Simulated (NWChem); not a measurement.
System: C2H4ClCu; SMILES of its parts C=C.[Cl][Cu]

NWChem input:

```
start job
memory heap 200 mb stack 900 mb global 1100 mb
geometry units angstroms
  Cu    -0.073499    -0.126295    -0.037144
  Cl     0.921175     1.579463     0.462360
  C     -0.762421    -1.632173    -1.139796
  C     -1.209723    -1.748822     0.150337
  H     -1.401866    -1.227167    -1.911904
  H      0.078364    -2.215809    -1.486806
  H     -0.728955    -2.425860     0.842834
  H     -2.209969    -1.437421     0.419997
end
basis spherical
  * library def2-svp
end
dft
  xc pbe0
  iterations 150
end
driver
  maxiter 120
end
task dft optimize
task dft freq
```

Excerpt of the output:

```
             Northwest Computational Chemistry Package (NWChem) 7.3.0
             --------------------------------------------------------

 C2V symmetry detected

                             Geometry "geometry" -> ""
                             -------------------------

 Output coordinates in angstroms (scale by  1.889725989 to convert to a.u.)

  No.       Tag          Charge          X              Y              Z
 ---- ---------------- ---------- -------------- -------------- --------------
    1 Cu                  29.0000     0.00000000     0.00000000    -0.06596608
    2 Cl                  17.0000     0.00000000     0.00000000     1.97081836
    3 C                    6.0000     0.00000000     0.68522427    -1.93382671
    4 C                    6.0000     0.00000000    -0.68522427    -1.93382671
    5 H                    1.0000    -0.91504122     1.23784608    -2.09624384
    6 H                    1.0000     0.91504122     1.23784608    -2.09624384
    7 H                    1.0000     0.91504122    -1.23784608    -2.09624384
    8 H                    1.0000    -0.91504122    -1.23784608    -2.09624384

 Effective nuclear repulsion energy (a.u.)     313.1864559448

      Symmetry information
      --------------------

 Group name             C2v
 Group number             16
 Group order               4
 No. of unique centers     4

                                Z-matrix (autoz)
                                --------

 Units are Angstrom for bonds and degrees for angles

      Type          Name      I     J     K     L     M      Value
      ----------- --------  ----- ----- ----- ----- ----- ----------
    1 Stretch                  1     2                       2.03678
    2 Stretch                  1     3                       1.98958
    3 Stretch                  1     4                       1.98958
    4 Stretch                  3     4                       1.37045
    5 Stretch                  3     5                       1.08124
    6 Stretch                  3     6                       1.08124
    7 Stretch                  4     7                       1.08124
    8 Stretch                  4     8                       1.08124
    9 Bend                     1     3     4                69.85445
   10 Bend                     1     3     5               108.48468
   11 Bend                     1     3     6               108.48468
   12 Bend                     1     4     3                69.85445
   13 Bend                     1     4     7               108.48468
   14 Bend                     1     4     8               108.48468
   15 Bend                     2     1     3               159.85445
   16 Bend                     2     1     4               159.85445
   17 Bend                     3     1     4                40.29110
   18 Bend                     3     4     7               120.73727
   19 Bend                     3     4     8               120.73727
   20 Bend                     4     3     5               120.73727
   21 Bend                     4     3     6               120.73727
   22 Bend                     5     3     6               115.62128
   23 Bend                     7     4     8               115.62128
   24 Torsion                  1     3     4     7        -100.06501
   25 Torsion                  1     3     4     8         100.06501
   26 Torsion                  1     4     3     5        -100.06501
   27 Torsion                  1     4     3     6         100.06501
   28 Torsion                  2     1     3     4         180.00000
   29 Torsion                  2     1     3     5         -63.16735
   30 Torsion                  2     1     3     6          63.16735
   31 Torsion                  2     1     4     3         180.00000
   32 Torsion                  2     1     4     7         -63.16735
   33 Torsion                  2     1     4     8          63.16735
   34 Torsion                  3     1     4     7         116.83265
   35 Torsion                  3     1     4     8        -116.83265
   36 Torsion                  4     1     3     5         116.83265
   37 Torsion                  4     1     3     6        -116.83265
   38 Torsion                  5     3     4     7         159.86999
   39 Torsion                  5     3     4     8          -0.00000
   40 Torsion                  6     3     4     7           0.00000
   41 Torsion                  6     3     4     8        -159.86999

                           NWChem Geometry Optimization
                           ----------------------------

 maximum gradient threshold         (gmax) =   0.000450
 rms gradient threshold             (grms) =   0.000300
 maximum cartesian step threshold   (xmax) =   0.001800
 rms cartesian step threshold       (xrms) =   0.001200
 fixed trust radius                (trust) =   0.300000
 source of zmatrix                         =   autoz

          -------------------
          Energy Minimization
          -------------------

 Using diagonal initial Hessian
 Scaling for Hessian diagonals: bonds = 1.00  angles = 0.25  torsions = 0.10

          --------
          Step   0

                                 NWChem DFT Module
                                 -----------------

 Summary of "ao basis" -> "ao basis" (spherical)
 ------------------------------------------------------------------------------
       Tag                 Description            Shells   Functions and Types
 ---------------- ------------------------------  ------  ---------------------
 Cu                         def2-svp                11       31   5s3p2d1f
 Cl                         def2-svp                 8       18   4s3p1d
 C                          def2-svp                 6       14   3s2p1d
 H                          def2-svp                 3        5   2s1p

      Symmetry analysis of basis
      --------------------------

        a1         38
        a2         13
        b1         20
        b2         26

[...]

      ----------------------
      Optimization converged
      ----------------------

  Step       Energy      Delta E   Gmax     Grms     Xrms     Xmax
  ---- ---------------- -------- -------- -------- -------- --------
@    5   -2178.45425305 -1.1D-06  0.00012  0.00003  0.00049  0.00077
                                     ok       ok       ok       ok

                                Z-matrix (autoz)
                                --------

 Units are Angstrom for bonds and degrees for angles

[...]

 Rotational Constants
 --------------------
 A=   0.798891 cm-1  (  1.149400 K)
 B=   0.064715 cm-1  (  0.093109 K)
 C=   0.061390 cm-1  (  0.088324 K)

 Temperature                      =   298.15K
 frequency scaling parameter      =   1.0000

 Zero-Point correction to Energy  =   34.082 kcal/mol  (  0.054314 au)
 Thermal correction to Energy     =   37.748 kcal/mol  (  0.060156 au)
 Thermal correction to Enthalpy   =   38.340 kcal/mol  (  0.061099 au)

 Total Entropy                    =   76.676 cal/mol-K
   - Translational                =   40.387 cal/mol-K (mol. weight = 125.9299)
   - Rotational                   =   24.345 cal/mol-K (symmetry #  =        2)
   - Vibrational                  =   11.944 cal/mol-K

 Cv (constant volume heat capacity) =   18.111 cal/mol-K
   - Translational                  =    2.979 cal/mol-K
   - Rotational                     =    2.979 cal/mol-K
   - Vibrational                    =   12.152 cal/mol-K

[normal modes left out]

 ----------------------------------------------------------------------------
 Normal Eigenvalue ||           Projected Infra Red Intensities
  Mode   [cm**-1]  || [atomic units] [(debye/angs)**2] [(KM/mol)] [arbitrary]
 ------ ---------- || -------------- ----------------- ---------- -----------
    1       -0.000 ||    0.000000           0.000         0.000       0.000
    2       -0.000 ||    0.004097           0.095         3.994       8.062
    3       -0.000 ||    0.001969           0.045         1.920       3.875
    4        0.000 ||    0.000001           0.000         0.001       0.001
    5        0.000 ||    0.000073           0.002         0.071       0.144
    6        0.000 ||    0.005681           0.131         5.538      11.178
    7       78.051 ||    0.001939           0.045         1.890       3.816
    8      103.428 ||    0.002026           0.047         1.975       3.986
    9      321.029 ||    0.031225           0.720        30.440      61.442
   10      352.297 ||    0.000184           0.004         0.179       0.362
   11      450.379 ||    0.007077           0.163         6.899      13.925
   12      460.503 ||    0.001803           0.042         1.757       3.547
   13      809.032 ||    0.001651           0.038         1.610       3.249
   14      959.234 ||    0.017849           0.412        17.400      35.121
   15      962.879 ||    0.009502           0.219         9.263      18.697
   16     1002.705 ||    0.000000           0.000         0.000       0.000
   17     1204.669 ||    0.000000           0.000         0.000       0.000
   18     1312.485 ||    0.011614           0.268        11.321      22.852
   19     1431.849 ||    0.012800           0.295        12.478      25.187
   20     1602.257 ||    0.007348           0.170         7.163      14.459
   21     3143.343 ||    0.000006           0.000         0.005       0.011
   22     3153.388 ||    0.004238           0.098         4.131       8.338
   23     3243.770 ||    0.000000           0.000         0.000       0.000
   24     3260.992 ||    0.000888           0.020         0.866       1.747
 ----------------------------------------------------------------------------
```

Level: PBE0/def2-SVP.
